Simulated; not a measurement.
Bond stretch in hexachlorodisiloxane, Cl6OSi2, SMILES Cl[Si](Cl)(Cl)O[Si](Cl)(Cl)Cl. The Si1–Cl9 bond (Si1 also carries Cl, Cl, O; Cl9 carries nothing else) is varied alone, starting from the PBE0/def2-TZVP optimised geometry.

Level of theory: CCSD(T) on UHF/cc-pVDZ, frozen core.

**Question.** Relative to R = 2.10 Å, what are the energies at R = 1.67, 2.26, 2.47, 3.75 Å?

**Answer.** 2.814 eV at 1.67 Å, 0.283 eV at 2.26 Å, 0.929 eV at 2.47 Å, 4.170 eV at 3.75 Å.

The unrestricted determinant behind UCCSD(T) is spin-contaminated at 2.98 to 5.88 Å (<S²> up to 1.0, against 0.00 for a pure singlet).
